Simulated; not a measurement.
C33H36, a nanocrystal cut from hexagonal diamond, 69 atoms. Hardware: 2 threads of AMD EPYC 7R13 on a shared host and a share (18 GiB) of an NVIDIA H100 80GB HBM3.

Single mean-field runs in def2-SVP are fitted with def2-universal-jkfit.

Q: How many basis functions does each of these runs have, and roughly what does it cost? PBE-D4/def2-SVP, charge 0 singlet, energy and forces, from earlier orbitals; PBE-D4/def2-SVP, charge 0 singlet, relaxation, 3 steps; PBE-D4/def2-SVP, charge 0 triplet at the geometry of the charge 0 singlet, energy, from earlier orbitals; PBE-D4/def2-SVP, charge -1 doublet at the geometry of the charge 0 singlet, energy, from earlier orbitals; PBE0-D4/def2-SVP, charge 0 singlet, energy, from earlier orbitals; PBE-D4/def2-SVP, charge 1 doublet at the geometry of the charge 0 singlet, energy, from earlier orbitals; r2SCAN-D4/def2-SVP, charge 0 singlet, energy and forces, from earlier orbitals; PBE0-D4/def2-SVP, charge -1 doublet at the geometry of the charge 0 singlet, energy; PBE0-D4/def2-SVP, charge 1 doublet at the geometry of the charge 0 singlet, energy; PBE0-D4/def2-SVP, charge 0 triplet at the geometry of the charge 0 singlet, energy.

A: Other jobs shared the machine, so times can vary by a factor of up to 3.

```
                                                                                                      run  functions  fitting or Cholesky vectors  wall time  peak host memory (GiB)
                                        PBE0-D4/def2-SVP, charge 0 singlet, energy, from earlier orbitals        642                         3123      4.7 s                     1.1
PBE-D4/def2-SVP, charge -1 doublet at the geometry of the charge 0 singlet, energy, from earlier orbitals        642                         3123      7.5 s                     1.2
                              PBE-D4/def2-SVP, charge 0 singlet, energy and forces, from earlier orbitals        642                         3123      8.5 s                     1.2
                      PBE0-D4/def2-SVP, charge -1 doublet at the geometry of the charge 0 singlet, energy        642                         3123      9.5 s                     1.3
 PBE-D4/def2-SVP, charge 1 doublet at the geometry of the charge 0 singlet, energy, from earlier orbitals        642                         3123       11 s                     1.4
                           r2SCAN-D4/def2-SVP, charge 0 singlet, energy and forces, from earlier orbitals        642                         3123       13 s                     1.2
                                                   PBE-D4/def2-SVP, charge 0 singlet, relaxation, 3 steps        642                         3123       18 s                     1.2
 PBE-D4/def2-SVP, charge 0 triplet at the geometry of the charge 0 singlet, energy, from earlier orbitals        642                         3123       22 s                     1.4
                       PBE0-D4/def2-SVP, charge 1 doublet at the geometry of the charge 0 singlet, energy        642                         3123       30 s                     1.4
                       PBE0-D4/def2-SVP, charge 0 triplet at the geometry of the charge 0 singlet, energy        642                         3123       40 s                     1.4
```
